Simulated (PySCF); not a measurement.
PySCF input for C2H12OSi3, SMILES O[Si@@H]([SiH3])CC[SiH3], PBE/def2-TZVP. Coordinates come from a PBE0-D3(BJ)/def2-SVP optimisation. The structure was generated by enumeration; whether it is a known compound was not checked. Other conformers were not sampled.

```python
import numpy as np
from pyscf import gto, scf, dft, lo
from pyscf.data import radii

mol = gto.M(
    atom='''
    O    -0.64122240    0.05821019   -1.57932760
    Si   -0.88475796    0.16871257    0.07609115
    Si   -2.65294896   -1.28923300    0.56008720
    C     0.65939611   -0.33298184    1.03904456
    C     1.85274967    0.62657295    0.95277177
    Si    2.58169845    0.91846343   -0.76574543
    H    -0.11333285    0.75548501   -1.98267796
    H    -1.24024172    1.57782252    0.46005859
    H    -2.94399983   -1.26133859    2.02928166
    H    -2.28518105   -2.69052248    0.18505103
    H    -3.89499565   -0.90270765   -0.17659631
    H     0.35327241   -0.46226230    2.09368051
    H     0.94394736   -1.34010551    0.68549176
    H     2.68443533    0.26289356    1.58251442
    H     1.58424121    1.61637980    1.36289347
    H     1.65094603    1.73276036   -1.61705634
    H     3.85933022    1.68539049   -0.65358900
    H     2.84260154   -0.37222528   -1.47138975
    ''',
    basis='def2-TZVP',
    charge=0,
    spin=0,
    max_memory=1600,
    verbose=4,
)
mf = dft.RKS(mol, xc='pbe').density_fit(auxbasis='def2-universal-jkfit')
mf.grids.level = 3
mf.conv_tol = 1e-10
mf.max_cycle = 100
mf.kernel()
mf.analyze()

dm = mf.make_rdm1()
dma, dmb = (dm[0], dm[1]) if dm.ndim == 3 else (dm / 2, dm / 2)
S, Zs, sl = mol.intor('int1e_ovlp'), mol.atom_charges(), mol.aoslice_by_atom()[:, 2:]
def atom_sum(d, blocks=sl):
    return np.array([d[p0:p1].sum() for p0, p1 in blocks])
pop = {'Mulliken': (atom_sum(np.diag(dma @ S)), atom_sum(np.diag(dmb @ S)))}
for name, c in (('lowdin', lo.orth_ao(mol, 'lowdin', pre_orth_ao=None)), ('meta_lowdin', lo.orth_ao(mol, 'meta_lowdin'))):
    c = S @ c
    pop[name] = (atom_sum(np.diag(c.T @ dma @ c)), atom_sum(np.diag(c.T @ dmb @ c)))
orbo = mf.mo_coeff[:, mf.mo_occ > 0]
c = S @ lo.vec_lowdin(lo.iao.iao(mol, orbo), S)
ref = lo.iao.reference_mol(mol).aoslice_by_atom()[:, 2:]
pop['IAO'] = (atom_sum(np.diag(c.T @ dma @ c), ref), atom_sum(np.diag(c.T @ dmb @ c), ref))
for name, (a, b) in pop.items():
    print(name, 'charges', (Zs - a - b).round(4), 'spin', (a - b).round(4))
PS, RS = (dma + dmb) @ S, (dma - dmb) @ S
mayer = np.array([[(PS[a:b, c:d] * PS[c:d, a:b].T + RS[a:b, c:d] * RS[c:d, a:b].T).sum() for c, d in sl] for a, b in sl])
c = S @ lo.orth_ao(mol, 'lowdin', pre_orth_ao=None)
wa, wb = c.T @ dma @ c, c.T @ dmb @ c
wiberg = np.array([[2 * (wa[a:b, e:f]**2 + wb[a:b, e:f]**2).sum() for e, f in sl] for a, b in sl])
for i in range(mol.natm):
    for j in range(i):
        if max(mayer[i, j], wiberg[i, j]) > 0.1:
            print(f'bond order {mol.atom_symbol(j)}{j + 1}-{mol.atom_symbol(i)}{i + 1}: Mayer {mayer[i, j]:.3f}, Wiberg (Lowdin) {wiberg[i, j]:.3f}')
# multipoles about the centre of nuclear charge
Zn = np.array([gto.charge(mol.atom_pure_symbol(i)) for i in range(mol.natm)])
O = Zn @ mol.atom_coords() / Zn.sum()
R = mol.atom_coords() - O
with mol.with_common_orig(O):
    r, rr = mol.intor('int1e_r'), mol.intor('int1e_rr').reshape(3, 3, mol.nao, mol.nao)
dip = (Zs @ R - np.einsum('xij,ij->x', r, dma + dmb)) * 2.541746473
q2 = np.einsum('a,ax,ay->xy', Zs, R, R) - np.einsum('xyij,ij->xy', rr, dma + dmb)
quad = (1.5 * q2 - 0.5 * np.trace(q2) * np.eye(3)) * 1.3450342
print('dipole / D', dip.round(4), 'traceless quadrupole (Buckingham) / D A', quad.round(4))
# charges fitted to the electrostatic potential on shells of 1.4 to 2.0 van der Waals radii
rv = radii.VDW[Zn]
leb = dft.LebedevGrid.MakeAngularGrid(50)[:, :3]
pts = np.vstack([p for s in (1.4, 1.6, 1.8, 2.0) for i in range(mol.natm) for p in [mol.atom_coord(i) + s * rv[i] * leb]
                 for p in [p[(np.linalg.norm(p[:, None] - mol.atom_coords(), axis=2) >= s * rv - 1e-6).all(1)]]])
A = 1 / np.linalg.norm(pts[:, None] - mol.atom_coords(), axis=2)
V = A @ Zs - np.hstack([np.einsum('gij,ij->g', mol.intor('int1e_grids', grids=p), dma + dmb) for p in np.array_split(pts, 40)])
n = mol.natm
esp = np.linalg.solve(np.block([[A.T @ A, np.ones((n, 1))], [np.ones((1, n)), np.zeros((1, 1))]]), np.r_[A.T @ V, mol.charge])[:n]
print('ESP charges', esp.round(4))
```

Output:

```
[...]
pop of  0 O 4pz           0.00074
pop of  0 O 3dxy          0.00311
pop of  0 O 3dyz          0.00188
pop of  0 O 3dz^2         0.00334
pop of  0 O 3dxz          0.00134
pop of  0 O 3dx2-y2       0.00138
pop of  0 O 4dxy          0.00022
pop of  0 O 4dyz          0.00021
pop of  0 O 4dz^2         0.00046
pop of  0 O 4dxz          0.00019
pop of  0 O 4dx2-y2       0.00010
pop of  0 O 4f-3          0.00008
pop of  0 O 4f-2          0.00024
pop of  0 O 4f-1          0.00006
pop of  0 O 4f+0          0.00033
pop of  0 O 4f+1          0.00013
pop of  0 O 4f+2          0.00006
pop of  0 O 4f+3          0.00019
pop of  1 Si 1s           1.99998
pop of  1 Si 2s           1.99958
pop of  1 Si 3s           1.03797
pop of  1 Si 4s           0.00329
pop of  1 Si 5s           0.00032
pop of  1 Si 2px          1.99979
pop of  1 Si 2py          1.99979
pop of  1 Si 2pz          1.99978
pop of  1 Si 3px          0.78767
pop of  1 Si 3py          0.86233
pop of  1 Si 3pz          0.49151
pop of  1 Si 4px          0.00629
pop of  1 Si 4py          0.00701
pop of  1 Si 4pz          0.00767
pop of  1 Si 5px          0.00064
pop of  1 Si 5py          0.00038
pop of  1 Si 5pz          0.00184
pop of  1 Si 6px          0.00010
pop of  1 Si 6py          0.00007
pop of  1 Si 6pz          0.00020
pop of  1 Si 3dxy         0.00716
pop of  1 Si 3dyz         0.01091
pop of  1 Si 3dz^2        0.00871
pop of  1 Si 3dxz         0.01252
pop of  1 Si 3dx2-y2      0.00398
pop of  1 Si 4dxy         0.00124
pop of  1 Si 4dyz         0.00117
pop of  1 Si 4dz^2        0.00332
pop of  1 Si 4dxz         0.00212
pop of  1 Si 4dx2-y2      0.00211
pop of  1 Si 4f-3         0.00067
pop of  1 Si 4f-2         0.00041
pop of  1 Si 4f-1         0.00028
pop of  1 Si 4f+0         0.00088
pop of  1 Si 4f+1         0.00079
pop of  1 Si 4f+2         0.00022
pop of  1 Si 4f+3         0.00042
pop of  2 Si 1s           1.99998
pop of  2 Si 2s           1.99955
pop of  2 Si 3s           1.14215
pop of  2 Si 4s           0.00294
pop of  2 Si 5s           0.00024
pop of  2 Si 2px          1.99978
pop of  2 Si 2py          1.99978
pop of  2 Si 2pz          1.99978
pop of  2 Si 3px          0.90724
pop of  2 Si 3py          0.89452
pop of  2 Si 3pz          0.86328
pop of  2 Si 4px          0.00684
pop of  2 Si 4py          0.00738
pop of  2 Si 4pz          0.00814
pop of  2 Si 5px          0.00030
pop of  2 Si 5py          0.00032
pop of  2 Si 5pz          0.00034
pop of  2 Si 6px          0.00005
pop of  2 Si 6py          0.00006
pop of  2 Si 6pz          0.00007
pop of  2 Si 3dxy         0.00670
pop of  2 Si 3dyz         0.00209
pop of  2 Si 3dz^2        0.00729
pop of  2 Si 3dxz         0.00319
pop of  2 Si 3dx2-y2      0.00274
pop of  2 Si 4dxy         0.00052
pop of  2 Si 4dyz         0.00045
pop of  2 Si 4dz^2        0.00146
pop of  2 Si 4dxz         0.00139
pop of  2 Si 4dx2-y2      0.00205
pop of  2 Si 4f-3         0.00073
pop of  2 Si 4f-2         0.00010
pop of  2 Si 4f-1         0.00011
pop of  2 Si 4f+0         0.00098
pop of  2 Si 4f+1         0.00040
pop of  2 Si 4f+2         0.00018
pop of  2 Si 4f+3         0.00049
pop of  3 C 1s            1.99985
pop of  3 C 2s            1.06294
pop of  3 C 3s            0.00151
pop of  3 C 4s            0.00217
pop of  3 C 5s            0.00020
pop of  3 C 2px           1.12047
pop of  3 C 2py           1.09728
pop of  3 C 2pz           1.14829
pop of  3 C 3px           0.00218
pop of  3 C 3py           0.00163
pop of  3 C 3pz           0.00159
pop of  3 C 4px           0.00080
pop of  3 C 4py           0.00048
pop of  3 C 4pz           0.00049
pop of  3 C 3dxy          0.00057
pop of  3 C 3dyz          0.00064
pop of  3 C 3dz^2         0.00077
pop of  3 C 3dxz          0.00098
pop of  3 C 3dx2-y2       0.00084
pop of  3 C 4dxy          0.00029
pop of  3 C 4dyz          0.00012
pop of  3 C 4dz^2         0.00053
pop of  3 C 4dxz          0.00018
pop of  3 C 4dx2-y2       0.00039
pop of  3 C 4f-3          0.00038
pop of  3 C 4f-2          0.00015
pop of  3 C 4f-1          0.00005
pop of  3 C 4f+0          0.00066
pop of  3 C 4f+1          0.00030
pop of  3 C 4f+2          0.00006
pop of  3 C 4f+3          0.00032
pop of  4 C 1s            1.99985
pop of  4 C 2s            1.05530
pop of  4 C 3s            0.00138
pop of  4 C 4s            0.00180
pop of  4 C 5s            0.00014
pop of  4 C 2px           1.07307
pop of  4 C 2py           1.09087
pop of  4 C 2pz           1.18561
pop of  4 C 3px           0.00128
pop of  4 C 3py           0.00149
pop of  4 C 3pz           0.00146
pop of  4 C 4px           0.00063
pop of  4 C 4py           0.00043
pop of  4 C 4pz           0.00032
pop of  4 C 3dxy          0.00059
pop of  4 C 3dyz          0.00029
pop of  4 C 3dz^2         0.00078
pop of  4 C 3dxz          0.00062
pop of  4 C 3dx2-y2       0.00104
pop of  4 C 4dxy          0.00018
pop of  4 C 4dyz          0.00033
pop of  4 C 4dz^2         0.00017
pop of  4 C 4dxz          0.00041
pop of  4 C 4dx2-y2       0.00014
pop of  4 C 4f-3          0.00042
pop of  4 C 4f-2          0.00030
pop of  4 C 4f-1          0.00002
pop of  4 C 4f+0          0.00041
pop of  4 C 4f+1          0.00039
pop of  4 C 4f+2          0.00009
pop of  4 C 4f+3          0.00022
pop of  5 Si 1s           1.99998
pop of  5 Si 2s           1.99955
pop of  5 Si 3s           1.09565
pop of  5 Si 4s           0.00309
pop of  5 Si 5s           0.00025
pop of  5 Si 2px          1.99978
pop of  5 Si 2py          1.99978
pop of  5 Si 2pz          1.99978
pop of  5 Si 3px          0.83059
pop of  5 Si 3py          0.84652
pop of  5 Si 3pz          0.74491
pop of  5 Si 4px          0.00621
pop of  5 Si 4py          0.00750
pop of  5 Si 4pz          0.00721
pop of  5 Si 5px          0.00075
pop of  5 Si 5py          0.00054
pop of  5 Si 5pz          0.00083
pop of  5 Si 6px          0.00009
pop of  5 Si 6py          0.00007
pop of  5 Si 6pz          0.00011
pop of  5 Si 3dxy         0.00556
pop of  5 Si 3dyz         0.00501
pop of  5 Si 3dz^2        0.00355
pop of  5 Si 3dxz         0.00495
pop of  5 Si 3dx2-y2      0.00362
pop of  5 Si 4dxy         0.00175
pop of  5 Si 4dyz         0.00199
pop of  5 Si 4dz^2        0.00128
pop of  5 Si 4dxz         0.00116
pop of  5 Si 4dx2-y2      0.00107
pop of  5 Si 4f-3         0.00049
pop of  5 Si 4f-2         0.00040
pop of  5 Si 4f-1         0.00010
pop of  5 Si 4f+0         0.00037
pop of  5 Si 4f+1         0.00041
pop of  5 Si 4f+2         0.00026
pop of  5 Si 4f+3         0.00014
pop of  6 H 1s            0.63983
pop of  6 H 2s            0.00614
pop of  6 H 3s            0.00594
pop of  6 H 2px           0.00152
pop of  6 H 2py           0.00130
pop of  6 H 2pz           0.00119
pop of  7 H 1s            1.10669
pop of  7 H 2s            0.00310
pop of  7 H 3s            0.00123
pop of  7 H 2px           0.00022
pop of  7 H 2py           0.00299
pop of  7 H 2pz           0.00034
pop of  8 H 1s            1.05655
pop of  8 H 2s            0.00284
pop of  8 H 3s            0.00051
pop of  8 H 2px           0.00014
pop of  8 H 2py           0.00001
pop of  8 H 2pz           0.00280
pop of  9 H 1s            1.05133
pop of  9 H 2s            0.00317
pop of  9 H 3s            0.00044
pop of  9 H 2px           0.00017
pop of  9 H 2py           0.00253
pop of  9 H 2pz           0.00020
pop of  10 H 1s           1.04742
pop of  10 H 2s           0.00325
pop of  10 H 3s           0.00039
pop of  10 H 2px          0.00199
pop of  10 H 2py          0.00020
pop of  10 H 2pz          0.00072
pop of  11 H 1s           0.86692
pop of  11 H 2s           0.00345
pop of  11 H 3s           0.00237
pop of  11 H 2px          0.00020
pop of  11 H 2py          0.00010
pop of  11 H 2pz          0.00053
pop of  12 H 1s           0.86962
pop of  12 H 2s           0.00374
pop of  12 H 3s           0.00247
pop of  12 H 2px          0.00014
pop of  12 H 2py          0.00049
pop of  12 H 2pz          0.00014
pop of  13 H 1s           0.86677
pop of  13 H 2s           0.00373
pop of  13 H 3s           0.00244
pop of  13 H 2px          0.00032
pop of  13 H 2py          0.00015
pop of  13 H 2pz          0.00032
pop of  14 H 1s           0.86882
pop of  14 H 2s           0.00361
pop of  14 H 3s           0.00244
pop of  14 H 2px          0.00009
pop of  14 H 2py          0.00044
pop of  14 H 2pz          0.00025
pop of  15 H 1s           1.09753
pop of  15 H 2s           0.00218
pop of  15 H 3s           0.00070
pop of  15 H 2px          0.00099
pop of  15 H 2py          0.00112
pop of  15 H 2pz          0.00094
pop of  16 H 1s           1.07069
pop of  16 H 2s           0.00313
pop of  16 H 3s           0.00051
pop of  16 H 2px          0.00225
pop of  16 H 2py          0.00082
pop of  16 H 2pz          0.00006
pop of  17 H 1s           1.07020
pop of  17 H 2s           0.00308
pop of  17 H 3s           0.00056
pop of  17 H 2px          0.00010
pop of  17 H 2py          0.00244
pop of  17 H 2pz          0.00070
 [note: PySCF takes these on meta-Lowdin orbitals]
 ** Mulliken atomic charges  **
charge of    0O =     -0.72802
charge of    1Si =      0.73685
charge of    2Si =      0.13635
charge of    3C =     -0.44710
charge of    4C =     -0.42005
charge of    5Si =      0.42468
charge of    6H =      0.34408
charge of    7H =     -0.11458
charge of    8H =     -0.06284
charge of    9H =     -0.05783
charge of   10H =     -0.05395
charge of   11H =      0.12642
charge of   12H =      0.12340
charge of   13H =      0.12627
charge of   14H =      0.12435
charge of   15H =     -0.10346
charge of   16H =     -0.07746
charge of   17H =     -0.07708
Dipole moment(X, Y, Z, Debye):  1.30044,  0.71250,  1.10720
Mulliken charges [-0.4676  0.3378 -0.0039 -0.2843 -0.2889  0.1165  0.2945 -0.0584 -0.0211
 -0.014  -0.0119  0.1225  0.1256  0.1266  0.1257 -0.0592 -0.0248 -0.015 ] spin [0. 0. 0. 0. 0. 0. 0. 0. 0. 0. 0. 0. 0. 0. 0. 0. 0. 0.]
lowdin charges [-0.1088  0.0375  0.1226 -0.4069 -0.4282  0.2302  0.1593 -0.0307 -0.0271
 -0.0253 -0.0247  0.1492  0.1515  0.1478  0.1498 -0.038  -0.0303 -0.0278] spin [0. 0. 0. 0. 0. 0. 0. 0. 0. 0. 0. 0. 0. 0. 0. 0. 0. 0.]
meta_lowdin charges [-0.728   0.7369  0.1364 -0.4471 -0.4201  0.4247  0.3441 -0.1146 -0.0628
 -0.0578 -0.054   0.1264  0.1234  0.1263  0.1243 -0.1035 -0.0775 -0.0771] spin [0. 0. 0. 0. 0. 0. 0. 0. 0. 0. 0. 0. 0. 0. 0. 0. 0. 0.]
IAO charges [-0.7743  0.8429  0.2211 -0.5547 -0.5286  0.5586  0.3608 -0.1439 -0.0913
 -0.0846 -0.08    0.1547  0.152   0.1546  0.1528 -0.1324 -0.1035 -0.1042] spin [0. 0. 0. 0. 0. 0. 0. 0. 0. 0. 0. 0. 0. 0. 0. 0. 0. 0.]
bond order O1-Si2: Mayer 1.205, Wiberg (Lowdin) 1.653
bond order Si2-Si3: Mayer 0.956, Wiberg (Lowdin) 1.101
bond order Si2-C4: Mayer 0.964, Wiberg (Lowdin) 1.125
bond order Si2-C5: Mayer 0.029, Wiberg (Lowdin) 0.155
bond order C4-C5: Mayer 0.992, Wiberg (Lowdin) 1.283
bond order C4-Si6: Mayer 0.015, Wiberg (Lowdin) 0.156
bond order C5-Si6: Mayer 1.019, Wiberg (Lowdin) 1.195
bond order O1-H7: Mayer 0.871, Wiberg (Lowdin) 1.013
bond order Si2-H7: Mayer 0.032, Wiberg (Lowdin) 0.107
bond order Si2-H8: Mayer 0.894, Wiberg (Lowdin) 0.887
bond order Si3-H9: Mayer 0.935, Wiberg (Lowdin) 0.957
bond order Si3-H10: Mayer 0.936, Wiberg (Lowdin) 0.957
bond order Si3-H11: Mayer 0.943, Wiberg (Lowdin) 0.959
bond order C4-H12: Mayer 0.921, Wiberg (Lowdin) 0.830
bond order C4-H13: Mayer 0.932, Wiberg (Lowdin) 0.833
bond order C5-H14: Mayer 0.924, Wiberg (Lowdin) 0.833
bond order C5-H15: Mayer 0.933, Wiberg (Lowdin) 0.836
bond order Si6-H16: Mayer 0.921, Wiberg (Lowdin) 0.928
bond order Si6-H17: Mayer 0.947, Wiberg (Lowdin) 0.947
bond order Si6-H18: Mayer 0.946, Wiberg (Lowdin) 0.953
dipole / D [1.3004 0.7125 1.1072] traceless quadrupole (Buckingham) / D A [[-2.3302 -1.6355  1.09  ]
 [-1.6355  0.8378 -2.2396]
 [ 1.09   -2.2396  1.4924]]
ESP charges [-5.947e-01  5.330e-01 -6.690e-02 -3.234e-01 -1.971e-01  1.906e-01
  3.726e-01 -1.308e-01 -2.680e-02 -1.000e-04  2.300e-03  9.790e-02
  1.271e-01  1.022e-01  9.680e-02 -7.450e-02 -6.220e-02 -4.610e-02]
```

The run converged.

Cost: about 50 core-seconds (a rough figure).
